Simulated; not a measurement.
Born–Oppenheimer molecular dynamics of Cl2FGeH (5 atoms, charge 0, multiplicity 1). It starts from a relaxed structure.

Level of theory: RKS PBE0-D4/def2-SVP.

- ensemble: NVE (velocity Verlet)
- time step: 0.5 fs
- steps asked: 150
- starting velocities drawn for: 500 K
- masses: H 3.016 u
- seed: 588316

Frames 2.5 fs apart, positions in Å.

Velocities at 0 fs (Å/ps):

```
Ge 0.12 3.19 2.22
H 7.46 -9.21 -7.40
Cl 2.19 -3.99 -0.57
Cl -3.48 0.52 -0.59
F 0.77 -4.25 -5.15
```

```xyz
5
Properties=species:S:1:pos:R:3 time_fs=0 energy_less_start_eV=0.000 T=500
Ge 0.025 0.043 0.029
H 0.000 -0.001 1.552
Cl 2.009 0.006 -0.740
Cl -0.999 1.743 -0.741
F -0.779 -1.351 -0.588
5
Properties=species:S:1:pos:R:3 time_fs=2.5 energy_less_start_eV=0.013 T=467
Ge 0.026 0.051 0.035
H 0.018 -0.024 1.535
Cl 2.015 -0.004 -0.742
Cl -1.007 1.744 -0.742
F -0.777 -1.361 -0.601
5
Properties=species:S:1:pos:R:3 time_fs=5 energy_less_start_eV=0.041 T=393
Ge 0.026 0.059 0.039
H 0.036 -0.046 1.526
Cl 2.020 -0.014 -0.743
Cl -1.016 1.745 -0.744
F -0.774 -1.370 -0.613
5
Properties=species:S:1:pos:R:3 time_fs=7.5 energy_less_start_eV=0.068 T=325
Ge 0.026 0.066 0.043
H 0.052 -0.068 1.529
Cl 2.025 -0.024 -0.744
Cl -1.024 1.746 -0.745
F -0.770 -1.376 -0.624
5
Properties=species:S:1:pos:R:3 time_fs=10 energy_less_start_eV=0.086 T=277
Ge 0.026 0.071 0.046
H 0.066 -0.087 1.545
Cl 2.029 -0.033 -0.745
Cl -1.033 1.747 -0.746
F -0.765 -1.379 -0.633
5
Properties=species:S:1:pos:R:3 time_fs=12.5 energy_less_start_eV=0.101 T=239
Ge 0.026 0.076 0.048
H 0.077 -0.103 1.567
Cl 2.033 -0.042 -0.746
Cl -1.041 1.748 -0.746
F -0.757 -1.377 -0.640
5
Properties=species:S:1:pos:R:3 time_fs=15 energy_less_start_eV=0.113 T=209
Ge 0.025 0.079 0.048
H 0.085 -0.115 1.586
Cl 2.035 -0.051 -0.746
Cl -1.048 1.748 -0.747
F -0.748 -1.371 -0.645
5
Properties=species:S:1:pos:R:3 time_fs=17.5 energy_less_start_eV=0.115 T=204
Ge 0.025 0.081 0.049
H 0.089 -0.120 1.598
Cl 2.037 -0.059 -0.746
Cl -1.056 1.748 -0.746
F -0.737 -1.361 -0.648
5
Properties=species:S:1:pos:R:3 time_fs=20 energy_less_start_eV=0.104 T=232
Ge 0.025 0.081 0.049
H 0.089 -0.120 1.597
Cl 2.038 -0.067 -0.746
Cl -1.062 1.747 -0.746
F -0.725 -1.348 -0.649
5
Properties=species:S:1:pos:R:3 time_fs=22.5 energy_less_start_eV=0.087 T=275
Ge 0.025 0.081 0.048
H 0.085 -0.112 1.584
Cl 2.038 -0.075 -0.746
Cl -1.069 1.746 -0.745
F -0.713 -1.332 -0.648
5
Properties=species:S:1:pos:R:3 time_fs=25 energy_less_start_eV=0.079 T=296
Ge 0.025 0.080 0.047
H 0.076 -0.099 1.563
Cl 2.037 -0.081 -0.744
Cl -1.075 1.745 -0.743
F -0.700 -1.315 -0.647
5
Properties=species:S:1:pos:R:3 time_fs=27.5 energy_less_start_eV=0.089 T=269
Ge 0.026 0.079 0.046
H 0.065 -0.081 1.542
Cl 2.035 -0.087 -0.743
Cl -1.080 1.743 -0.741
F -0.689 -1.299 -0.646
```

Of the whole run (75 fs, mean temperature of the second half 198 K): The conserved energy stayed within 0.028 meV per atom of its start (net change 0.0082 meV per atom), so the integration is sound. A run of 0.075 ps of so small a system gives no equilibrium averages.

The run took 8.4 min on 1 thread of Arm Neoverse V1, on a shared host, peak memory 0.18 GiB.
